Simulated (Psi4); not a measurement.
H3Si, charge +1, singlet, geometry from GFN2-xTB (a state made from the parent by changing its charge). Base run: Psi4 1.11 with PBE/6-31G*.

Here is a job for Psi4.
```
memory 2 GB

molecule mol {
1 1
Si    0.000000   -0.000000   -0.000000
H    -0.002251    1.464875   -0.010359
H     1.269051   -0.730793   -0.037721
H    -1.266800   -0.734083    0.048080
}

set {
  basis 6-31g*
  reference rks
}

energy('pbe')
print_variables()
```

The base run was repeated with changes; each row names its change, and settings that it needs were set with it.

```json
[
 {"change": "base", "ΔE vs base (mEh)": "0.000", "SCF cycles": "5", "grid points": "87457", "basis functions": "25"},
 {"change": "damping_percentage = 50", "ΔE vs base (mEh)": "0.001", "SCF cycles": "32", "grid points": "87457", "basis functions": "25"},
 {"change": "scf_type = out_of_core", "ΔE vs base (mEh)": "0.033", "SCF cycles": "5", "grid points": "87457", "basis functions": "25"},
 {"change": "basis_guess = true", "ΔE vs base (mEh)": "0.000", "SCF cycles": "5", "grid points": "87457", "basis functions": "25"},
 {"change": "scf_initial_accelerator = ediis", "ΔE vs base (mEh)": "0.000", "SCF cycles": "5", "grid points": "87457", "basis functions": "25"},
 {"change": "dft_spherical_points = 590", "ΔE vs base (mEh)": "0.000", "SCF cycles": "5", "grid points": "170766", "basis functions": "25"},
 {"change": "level_shift = 0.3", "ΔE vs base (mEh)": "0.000", "SCF cycles": "5", "grid points": "87457", "basis functions": "25"},
 {"change": "dft_radial_scheme = mura", "ΔE vs base (mEh)": "0.001", "SCF cycles": "5", "grid points": "88318", "basis functions": "25"},
 {"change": "e_convergence = 1e-10", "ΔE vs base (mEh)": "0.000", "SCF cycles": "7", "grid points": "87457", "basis functions": "25"},
 {"change": "dft_radial_scheme = becke", "ΔE vs base (mEh)": "0.002", "SCF cycles": "5", "grid points": "78400", "basis functions": "25"},
 {"change": "scf_type = cd", "ΔE vs base (mEh)": "-0.329", "SCF cycles": "5", "grid points": "87457", "basis functions": "25"},
 {"change": "puream = false", "ΔE vs base (mEh)": "0.000", "SCF cycles": "5", "grid points": "87457", "basis functions": "25"},
 {"change": "scf_type = direct", "ΔE vs base (mEh)": "0.033", "SCF cycles": "7", "grid points": "87457", "basis functions": "25"}
]
```
